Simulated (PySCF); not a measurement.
## How exact exchange moves a shielding

Molecule: SMILES [F][GeH2][Br], BrFGeH$_{2}$.

Geometry:
```json
{"atom": "F1", "x (Å)": "-0.627", "y (Å)": "1.381", "z (Å)": "-0.274"}
{"atom": "Ge2", "x (Å)": "0.148", "y (Å)": "-0.164", "z (Å)": "-0.127"}
{"atom": "Br3", "x (Å)": "2.409", "y (Å)": "0.201", "z (Å)": "-0.117"}
{"atom": "H4", "x (Å)": "-0.268", "y (Å)": "-0.747", "z (Å)": "1.225"}
{"atom": "H5", "x (Å)": "-0.220", "y (Å)": "-0.970", "z (Å)": "-1.375"}
```

GIAO shieldings (ppm, equivalent atoms averaged) in PySCF 2.14.0 with density-fitted response routines on the PBE0-D3(BJ)/def2-SVP geometry, basis pcSseg-2, gas phase, non-relativistic:

```tsv
functional	exact exchange (%)	σ(F1)	σ(Ge2)	σ(Br3)
BLYP	0	337.1	1188.0	2391.9
BP86	0	341.1	1198.3	2427.6
PBE	0	341.1	1210.4	2436.5
B3LYP	20	359.7	1250.7	2476.9
PBE0	25	367.9	1289.5	2536.3
BHandHLYP	50	385.3	1346.0	2581.5
HF	100	414.7	1502.1	2727.7
```

Problem. Fit each shielding as a line in the percentage of exact exchange.

Solution. σ(F1) = 342.6 + 0.76 x (rms 4.1 ppm); σ(Ge2) = 1199.4 + 3.02 x (rms 9.0 ppm); σ(Br3) = 2424.8 + 3.10 x (rms 19.0 ppm). The functionals also differ in their semilocal parts, which the line can't hold; Hartree–Fock has no correlation at all.

Problem. What does the line predict for mPW1PW91 (25 %), and what does the run give?

Solution. σ(F1): 361.6 predicted, 367.8 computed; σ(Ge2): 1274.9 predicted, 1283.7 computed; σ(Br3): 2502.3 predicted, 2530.9 computed ppm.

Run times: 8 timed runs behind this (inputs of 5 atoms) needed 10 to 18 s of wall time each (median 15 s), on one thread of Arm Neoverse V2. For example: HF/pcSseg-2 NMR shielding, 10 s; BHandHLYP/pcSseg-2 NMR shielding, 15 s; PBE0/pcSseg-2 NMR shielding, 15 s; B3LYP/pcSseg-2 NMR shielding, 16 s; BLYP/pcSseg-2 NMR shielding, 18 s; BP86/pcSseg-2 NMR shielding, 18 s. Each time covers all that its run computed. The hosts were shared, so the times are rough.
